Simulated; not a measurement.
Reactions of `OCO[SiH2]O`.

Gas-phase electronic energies from the program, PBE0-D4/def2-TZVP geometries. CCSD(T)/CBS is the MP2 limit (def2-TZVPP, def2-QZVPP) plus CCSD(T) − MP2 in def2-TZVPP, frozen cores. This one scheme is used for every species. def2 core potentials past Kr. For Sn outer-core shells are correlated without core-valence functions, which leaves a few kJ/mol of doubt a bond. One conformer a species, not always the lowest.

| reaction | HF/CBS(def2) (kJ/mol) | CCSD/CBS(def2) (kJ/mol) |
| --- | --- | --- |
| `OCO[SiH2]O` + CH₃NH₂ → `CNCO` + `O[SiH2]O` | -8 | -14 |
| `OCO[SiH2]O` + `O[SiH](Cl)Cl` → `O[SiH2]O[SiH](Cl)Cl` + `OCO` | -25 | -21 |
| `OCO[SiH2]O` + `OBF` → `O[SiH2]OBF` + `OCO` | -6 | 2 |
| `OCO[SiH2]O` + `[CH3][SnH3]` → `O[SiH2][CH2][SnH3]` + `OCO` | 117 | 99 |
| `OCO[SiH2]O` + `[SH][SnH3]` → `O[CH2][SnH2][SH]` + `O[SiH2]O` | 7 | -25 |
| `OCO[SiH2]O` + `OCS` → `O[SiH2]OCS` + `OCO` | -8 | -13 |
| `OCO[SiH2]O` + `O[SiH2]F` → `O[SiH2]O[SiH2]F` + `OCO` | -29 | -20 |
| `OCO[SiH2]O` + `O=CCO` → `O=CC(O)[SiH2]O` + `OCO` | 134 | 114 |

Task: Give the CCSD(T)/CBS values in the same order. (An estimate is asked.)

Result: Computed: -13, -20, 3, 97, -28, -14, -18, 110 kJ/mol.

Largest T1 diagnostic: 0.014, for `O=CC(O)[SiH2]O`.

Wall times of runs on species here: CCSD(T)/def2-QZVPP single point (3 runs), 3.1 s to 1.9 min each. They ran on 2 threads of AMD EPYC 7R13 (where recorded), plus one NVIDIA H100 GPU for 2 of the runs. Some shared hosts and GPUs; development build.
